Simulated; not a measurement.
`[GeH3][SiH2][SiH2][SiH2][GeH3]` + `CO[SiH2][SiH3]` → `CO[SiH2][GeH3]` + `[SiH3][SiH2][SiH2][SiH2][GeH3]`  (redistribution)

Computed with an electronic-structure code on PBE0-D4/def2-TZVP structures; ΔE is electronic, products minus reactants. CCSD(T)/CBS adds triple-zeta CCSD(T) − MP2 to the extrapolated MP2 energy (def2 sets, frozen cores). DFT in def2-TZVPP. For Ge outer-core shells are correlated without core-valence functions, which leaves a few kJ/mol of doubt a bond. Scalar relativity is left out up to krypton. Each species was taken in one conformer, which may not be the lowest.

Task: Is it downhill or uphill in electronic energy at CCSD(T)/CBS, and by how much? (Estimate.)

Result: The calculation gave: Nearly level: ΔE = +0.1 kcal/mol.

Task: What do these levels give: r2SCAN0-D4, r2SCANh, RPA@PBE/def2-TZVPP, HF/def2-SVP, CCSD(T)/def2-SVP, MP2/def2-TZVPP? (Estimate.)

Result: Computed: r2SCAN0-D4 -0.1, r2SCANh -0.1, RPA@PBE/def2-TZVPP 0.4, HF/def2-SVP 0.6, CCSD(T)/def2-SVP 0.1, MP2/def2-TZVPP 0.4 kcal/mol.

Largest T1 diagnostic among the species: 0.013.

Leaving LDA and LC-ωPBE aside and taking each functional with its dispersion term where it has one, the values, not all of them listed here, spread over 0.7 kcal/mol, from revPBE-D4 to B2PLYP.

Wall times of runs on species here (12 to 17 atoms): revPBE-D4/def2-TZVPP single point (4 runs), 2.3 to 5.5 s each on 3 to 4 threads, plus one NVIDIA H100 GPU for 2 of the runs; PBE0-D4/def2-TZVP vibrational analysis (2 runs), 2.8 to 2.9 min each on 4 threads. The processor was Arm Neoverse V1 (where recorded). Some hosts and some GPUs were shared, and the program was a development build.
